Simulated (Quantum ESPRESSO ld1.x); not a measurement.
The tungsten ion W2+, configuration [Kr] 4d10 4f14 5s1.75 5p6 5d4.25 (fractional occupations, a model configuration).

Calculated with ld1.x of Quantum ESPRESSO 7.5: Dirac Kohn-Sham, PBE, spin-unpolarised, spherical densities, point nucleus; open shells are shared between the two j in proportion to 2j + 1.

Energy parts (eV):
| part | energy |
|---|---|
| total | -439853 |
| kinetic | 495681 |
| electron-nucleus | -1097606 |
| Hartree | 170906 |
| exchange-correlation | -8833 |

Orbitals (lengths in bohr, moments of r in powers of bohr; r(90%) holds 90 % of the orbital's charge):
| orbital | occ. | eigenvalue (eV) | <r^2> | <r^4> | r(90%) | <r> |
|---|---|---|---|---|---|---|
| 1s1/2 | 2 | -69417.5 | 0.0004628 | 5.815e-07 | 0.0334 | 0.01834 |
| 2s1/2 | 2 | -11987.1 | 0.007060 | 0.00008703 | 0.120 | 0.07693 |
| 2p1/2 | 2 | -11462.4 | 0.005042 | 0.00005245 | 0.106 | 0.06365 |
| 2p3/2 | 4 | -10109.5 | 0.006243 | 0.00007642 | 0.116 | 0.07161 |
| 3s1/2 | 2 | -2773.72 | 0.04611 | 0.003216 | 0.295 | 0.2005 |
| 3p1/2 | 2 | -2540.34 | 0.04232 | 0.002840 | 0.287 | 0.1905 |
| 3p3/2 | 4 | -2247.79 | 0.04891 | 0.003753 | 0.307 | 0.2053 |
| 3d3/2 | 4 | -1855.42 | 0.03792 | 0.002549 | 0.280 | 0.1797 |
| 3d5/2 | 6 | -1791.81 | 0.03973 | 0.002775 | 0.286 | 0.1842 |
| 4s1/2 | 2 | -585.867 | 0.2282 | 0.07568 | 0.646 | 0.4494 |
| 4p1/2 | 2 | -489.118 | 0.2355 | 0.08277 | 0.662 | 0.4546 |
| 4p3/2 | 4 | -421.329 | 0.2708 | 0.1095 | 0.709 | 0.4878 |
| 4d3/2 | 4 | -262.579 | 0.2954 | 0.1410 | 0.757 | 0.5047 |
| 4d5/2 | 6 | -250.088 | 0.3087 | 0.1540 | 0.774 | 0.5161 |
| 4f5/2 | 6 | -51.5046 | 0.4543 | 0.4876 | 0.997 | 0.6018 |
| 4f7/2 | 8 | -49.2631 | 0.4696 | 0.5250 | 1.01 | 0.6114 |
| 5s1/2 | 1.75 | -95.7497 | 1.278 | 2.405 | 1.53 | 1.066 |
| 5p1/2 | 2 | -67.0689 | 1.560 | 3.726 | 1.71 | 1.174 |
| 5p3/2 | 4 | -57.1771 | 1.843 | 5.225 | 1.86 | 1.275 |
| 5d3/2 | 1.7 | -20.7502 | 3.921 | 27.51 | 2.83 | 1.827 |
| 5d5/2 | 2.55 | -19.8934 | 4.172 | 31.14 | 2.92 | 1.885 |
| 6s1/2 | 0 | -19.4078 | 8.692 | 111.2 | 4.02 | 2.785 |
| 6p1/2 | 0 | -13.8536 | 12.43 | 229.3 | 4.82 | 3.328 |
| 6p3/2 | 0 | -12.7664 | 14.23 | 297.6 | 5.14 | 3.564 |

The highest occupied level is 5d5/2 at -19.893 eV. Summed over all electrons, <r^2> = 42.38 bohr^2, which gives a Langevin (diamagnetic) susceptibility term of -33.6 x 10^-6 cm^3/mol. The density falls to 0.001 e/bohr^3 at r = 3.75 bohr.

Time and hardware: the run behind this took 1.4 s of wall time on one thread (processor not recorded).
